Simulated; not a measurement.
The germanium ion Ge7+, 25 electrons, occupied as [Ar] 3d6 4p1 (not the ground configuration).

Method: scalar-relativistic Kohn-Sham, exchange-only PBE, spin-polarised, spherical densities, point nucleus; open shells are filled with parallel spins first; computed with a radial shooting solver on a logarithmic mesh with Libxc functionals.

Energy parts (hartree):
total: -2078.09169
kinetic: 2117.53209
electron-nucleus: -4867.20978
Hartree: 744.87263
exchange: -73.28662

Orbitals (lengths in bohr, moments of r in powers of bohr; r(90%) holds 90 % of the orbital's charge):
orbital  occ.  eigenvalue (hartree)  r(90%)
1s up       1             -408.7978  0.0840
1s down     1             -408.7925  0.0840
2s up       1             -56.54855   0.325
2s down     1             -56.38489   0.324
2p up       3             -50.16879   0.300
2p down     3             -50.04374   0.299
3s up       1             -11.78850   0.887
3s down     1             -11.51082   0.891
3p up       3              -9.80870   0.922
3p down     3              -9.53143   0.928
3d up       5              -6.58330   0.981
3d down     1              -6.29173   0.996
4p up       1              -3.47140    2.23
4p down     0              -3.31437    2.24

The highest occupied level is 4p up at -94.462 eV. Summed over all electrons, <r^2> = 9.203 bohr^2, which gives a Langevin (diamagnetic) susceptibility term of -7.29 x 10^-6 cm^3/mol. Spin moment in Bohr magnetons: 5. The density falls to 0.001 e/bohr^3 at r = 2.66 bohr.

Time and hardware: the run behind this needed 0.14 s of wall time on one thread of Arm Neoverse V2. The host was shared with other jobs.
